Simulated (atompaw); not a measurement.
# Building the PAW (atompaw) potential for Ra (LDA (PW92), scalar-relativistic).

- Element: radium
- Generator: atompaw 4.2.0.5
- Type: PAW
- Functional: LDA (PW92)
- Relativity: scalar-relativistic
- Frozen core: [Rn]
- Valence charge: 2
- Reference configuration: 6d0 7s2 7p0
- Partial waves: 7s (bound): rc 3.00 bohr; 7s channel at 2.1 Ry: rc 3.00 bohr; 7p (bound, empty): rc 3.00 bohr; 7p channel at 2.2 Ry: rc 3.00 bohr; 6d (bound, empty): rc 3.00 bohr; 6d channel at 1.5 Ry: rc 3.00 bohr
- Local potential: bessel scheme, radius 2.10 bohr
- Core correction: smooth core density matched at 2.55 bohr
- Augmentation charge: besselshape compensation charge, radius 2.20 bohr; PAW radius 3.00 bohr; waves and projectors: custom rrkj gramschmidtortho

All-electron outer shells of the reference configuration (LDA (PW92), scalar-relativistic, ld1.x):

```
shell  level (eV)  outermost node (bohr)  outermost maximum (bohr)
   6s      -35.19                   0.86                      1.51
   6p      -16.70                   0.98                      1.84
   7s       -3.42                   1.99                      4.00
   6d       -1.43                   1.22                      3.03
   7p       -1.06                   2.56                      5.74
```

(1) Estimate the cutoffs (Ry, on a coarse ladder) from which the occupation-weighted sum of valence levels, in a spherical-Bessel basis at the reference potential, stays within 10 and 1 mRy of its value at 400 Ry.

(2) What does a ghost test show?

(3) Is the overlap operator S = 1 + Σ q|β⟩⟨β| positive definite (Bessel basis up to 400 Ry)?

Results:

(1) 10 Ry and 12 Ry.

(2) Ghost states, extra bound levels that the all-electron valence spectrum of the same l lacks: s at -50.4 eV, p at -17.2 eV. A true bound ghost makes a file unfit for plane-wave use.

(3) Yes: its lowest eigenvalue is 0.03 (s channel).

Time and hardware: the atompaw run behind this took 13 s of wall time on one thread (processor not recorded).
